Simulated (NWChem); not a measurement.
```
               SMILES   formula  geometry optimised at
-  ------------------  --------  ---------------------
A  FC1=C[SiH2][SiH2]1  C2H5FSi2          PBE0/def2-SVP
B         N#C/N=C/C=O   C3H2N2O          PBE0/def2-SVP
C    C#C[SiH2][SiH2]F  C2H5FSi2          PBE0/def2-SVP
D         C([SiH2]C)O   C2H8OSi          PBE0/def2-SVP
```

Task: Rank by dipole moment, lowest first, as NWChem gives it at PBE/def2-TZVP. Flexible species stand in one conformer each, which need not be the lowest.

Result: A (0.77 D), C (1.17 D), D (1.56 D), B (1.82 D)
